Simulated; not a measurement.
Bk III, configuration [Rn] 5f9.

Calculated with a radial shooting solver on a logarithmic mesh with Libxc functionals: scalar-relativistic Kohn-Sham, r2SCAN, spin-polarised, spherical densities, finite nucleus; open shells are filled with parallel spins first (spin-orbit coupling, left out, can overturn this in heavy ions); meta-GGA in the generalised Kohn-Sham scheme; Fermi nuclear charge, rms radius 5.82 fm (estimated from 0.836 A^(1/3) + 0.57 fm).

Energy parts (eV):
part                       energy
total                  -872162.87
kinetic                1048963.01
electron-nucleus      -2227951.35
Hartree                 320974.68
exchange-correlation    -14149.21

Orbitals (lengths in bohr, moments of r in powers of bohr; r(max) is where P^2 peaks):
orbital  occ.  eigenvalue (eV)   <1/r>    r(max)
1s down     1        -132215.4   135.3  0.007358
1s up       1        -132215.4   135.3  0.007358
2s down     1        -25285.05   31.95   0.04442
2s up       1        -25285.05   31.95   0.04442
2p up       3        -20601.58   25.86   0.03857
2p down     3        -20601.58   25.86   0.03857
3s up       1        -6517.650   11.73    0.1261
3s down     1        -6516.778   11.73    0.1261
3p up       3        -5229.618   10.03    0.1302
3p down     3        -5228.697   10.03    0.1302
3d up       5        -4197.413   9.234    0.1069
3d down     5        -4196.712   9.235    0.1069
4s up       1        -1729.520   5.129    0.2802
4s down     1        -1729.123   5.127    0.2802
4p up       3        -1308.315   4.455    0.3018
4p down     3        -1308.074   4.454    0.3018
4d up       5        -913.4150   4.019    0.3045
4d down     5        -913.1052   4.018    0.3045
4f up       7        -507.3060   3.676    0.2624
4f down     7        -506.6022   3.676    0.2625
5s up       1        -404.3986   2.336    0.5762
5s down     1        -401.9981   2.346    0.5750
5p up       3        -272.0355   2.002    0.6421
5p down     3        -268.6749   2.011    0.6404
5d up       5        -139.2670   1.678    0.7183
5d down     5        -135.1949   1.686    0.7160
6s up       1         -70.8982  0.9975     1.215
6s down     1         -67.6611  0.9810     1.222
6p up       3         -39.3964  0.7797     1.465
6p down     3         -37.3001  0.7614     1.482
5f up       7         -18.9040   1.116    0.8951
5f down     2         -15.1343   1.086    0.8968

The highest occupied level is 5f down at -15.134 eV. Summed over all electrons, <r^2> = 54.46 bohr^2, which gives a Langevin (diamagnetic) susceptibility term of -43.1 x 10^-6 cm^3/mol.

The run behind this took 0.58 s (wall time) on one thread (processor not recorded).
